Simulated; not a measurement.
Reactions of CH₅B₂Cl, SMILES `BB(C)Cl`.

Program: an electronic-structure code. Geometries: PBE0-D4/def2-TZVP. ΔE: electronic, gas phase. CCSD(T)/CBS is the MP2 limit (def2-TZVPP, def2-QZVPP) plus CCSD(T) − MP2 in def2-TZVPP, frozen cores. This one scheme is used for every species. No spin–orbit coupling; open shells (•) take unrestricted orbitals. One conformer a species, not always the lowest.

Question: Order these by ΔE at CCSD(T)/CBS, lowest first. (Best estimate.)
A. `BB(C)Cl` + `CCO` → `CCOB(C)Cl` + BH₃
B. `BB(C)Cl` → `C[B]Cl`• + `[BH2]`•
C. `BB(C)Cl` + H₂O → `BB(C)O` + HCl
D. `BB(C)Cl` + CH₃OH → `BB(C)OC` + HCl
E. `BB(C)Cl` + `BCl` → `BB(C)BCl` + HCl
F. `BB(C)Cl` + CH₃OH → `BB(Cl)OC` + CH₄
G. `BB(C)Cl` + `N[SiH3]` → `BB(Cl)N[SiH3]` + CH₄
H. `BB(C)Cl` + `CC(=O)O` → `CB(Cl)OC(C)=O` + BH₃

Answer: A (-157.4 kJ/mol), F (-132.4 kJ/mol), G (-124.0 kJ/mol), H (-109.6 kJ/mol), D (-33.0 kJ/mol), C (-22.8 kJ/mol), E (+97.6 kJ/mol), B (+438.9 kJ/mol).

Largest T1 diagnostic: 0.015, for `CC(=O)O`.

Wall-clock times of runs on species here: PBE0-D4/def2-TZVP vibrational analysis (14 runs), 0.8 s to 2.4 min each. They ran on 2 to 4 threads of various AMD EPYC and Arm Neoverse processors (where recorded). Some shared hosts; development build.
